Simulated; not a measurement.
A set of 12 reactions (redistribution), with CCSD(T)/CBS values in kJ/mol:

| reaction | ΔE |
| --- | --- |
| `C[Si](C)(F)[SeH]` + `Cl[SiH2]S[SiH](Cl)Cl` → `C[Si](F)(Cl)[SeH]` + `C[SiH2]S[SiH](Cl)Cl` | -12.4 |
| `C=NBCCl` + `C#C[SiH](C)Cl` → `C#CBN=C` + `C[SiH](Cl)CCl` | 1.2 |
| `O[Si]S` + `CC(C)(C)[O][Ga]([F])[Cl]` → `CC(C)(C)O[Si]O` + `[F][Ga]([SH])[Cl]` | -84.4 |
| `C[C](=N)[AlH2]` + `BCBO` → `OB[CH2][AlH2]` + `BC(C)=N` | -17.3 |
| `B[SiH2]C(O)F` + `N[SiH](Cl)BO` → `B[SiH2]BO` + `N[Si@@H](Cl)[C@H](O)F` | -9.5 |
| `B[SiH2][GeH3]` + `C[SiH](F)CS` → `B[SiH2]CS` + `C[SiH](F)[GeH3]` | 32.7 |
| `NB(N)Cl` + `[SiH3][O][Mg][SH]` → `NB(Cl)O[SiH3]` + `[NH2][Mg][SH]` | 76.5 |
| `C[O][Al]([F])[Br]` + `[OH][Cd][F]` → `C[O][Al]([OH])[F]` + `[F][Cd][Br]` | -114.0 |
| `[CH3][Mg][Cl]` + `[SiH3]N([SiH3])[Si]Cl` → `[SiH3][N]([SiH3])[Mg][Cl]` + `C[Si]Cl` | 18.9 |
| `[GeH3][SiH]1BO1` + `FC([SiH3])Br` → `[SiH3][SiH]1BO1` + `F[CH]([GeH3])Br` | 24.1 |
| `B[SiH2][GeH3]` + `F[SiH2]C#C[SiH2]Cl` → `F[SiH2]C#[C][GeH3]` + `B[SiH2][SiH2]Cl` | 44.5 |
| `[CH3][Mo]([OH])(=[S])=[S]` + `N[Si](O)(F)F` → `[CH3][Mo]([F])(=[S])=[S]` + `N[Si](O)(O)F` | 22.7 |

Isolated molecules relaxed with PBE0-D4/def2-TZVP; ΔE leaves out vibrations. CCSD(T)/CBS adds triple-zeta CCSD(T) − MP2 to the extrapolated MP2 energy (def2 sets, frozen cores). This one scheme is used for every species. Functionals use def2-TZVPP. B3LYP here is the variant with VWN-RPA as its local correlation; programs differ in this. def2 core potentials past Kr. For Br, Cd, Ga, Ge, Mg, Mo, Se outer-core shells are correlated without core-valence functions, which leaves a few kJ/mol of doubt a bond. Scalar relativity is left out up to krypton. Each species was taken in one conformer, which may not be the lowest. Close contacts that the SMILES don't draw, and that count in the energies: Cl···B 2.28 Å in `B[SiH2][SiH2]Cl`.

Task: Give the mean, mean absolute and largest difference (level minus CCSD(T)/CBS, kJ/mol) for: r2SCAN-D4, B3LYP-D4, B2PLYP, PBE, r2SCAN, HF/def2-TZVPP, MP2/def2-TZVPP, CCSD/def2-TZVPP, HF/def2-QZVPP, MP2/def2-QZVPP, SCS-MP2/def2-QZVPP, HF/CBS(def2), MP2/CBS(def2), CCSD/CBS(def2). (Estimate.)

Result: Computed: 
```tsv
level	mean	mean absolute	largest
r2SCAN-D4	-1.3	3.3	-7.2
B3LYP-D4	0.0	2.6	8.9
B2PLYP	0.0	1.8	5.7
PBE	-1.5	5.4	11.7
r2SCAN	-1.3	3.0	-7.0
HF/def2-TZVPP	-0.9	9.8	33.7
MP2/def2-TZVPP	0.7	2.4	6.4
CCSD/def2-TZVPP	-0.2	1.4	-3.9
HF/def2-QZVPP	-0.8	10.2	34.6
MP2/def2-QZVPP	0.8	1.6	4.3
SCS-MP2/def2-QZVPP	0.8	1.4	3.6
HF/CBS(def2)	-0.8	10.2	34.8
MP2/CBS(def2)	0.9	1.6	4.0
CCSD/CBS(def2)	-0.1	2.2	6.4
```

The largest T1 diagnostic in the set is 0.025, for `[CH3][Mo]([F])(=[S])=[S]` (customary mark 0.02).

CCSD(T)/CBS is a level of theory with its own doubt, and the functionals carry their triple-zeta basis error, so these figures describe this set and don't rank the functionals.

Wall times of runs on species here (3 to 17 atoms): PBE0-D4/def2-TZVPP single point (47 runs), 0.75 to 13 s each on 2 to 4 threads, plus one NVIDIA H100 GPU for 5 of the runs; r2SCAN-D4/def2-TZVPP single point (47 runs), 1.4 to 18 s each on 2 to 4 threads, plus one NVIDIA H100 GPU for 5 of the runs; CCSD(T)/def2-QZVPP single point (4 runs), 6.5 s to 9 min each on 2 to 4 threads, plus one NVIDIA H100 GPU for 2 of the runs; PBE0-D4/def2-TZVP vibrational analysis (36 runs), 14 s to 9 min each on 2 to 4 threads, plus one NVIDIA H100 GPU for one of the runs. They ran on various AMD EPYC, Arm Neoverse and Intel Xeon processors (where recorded). Some hosts and some GPUs were shared, and the program was a development build.
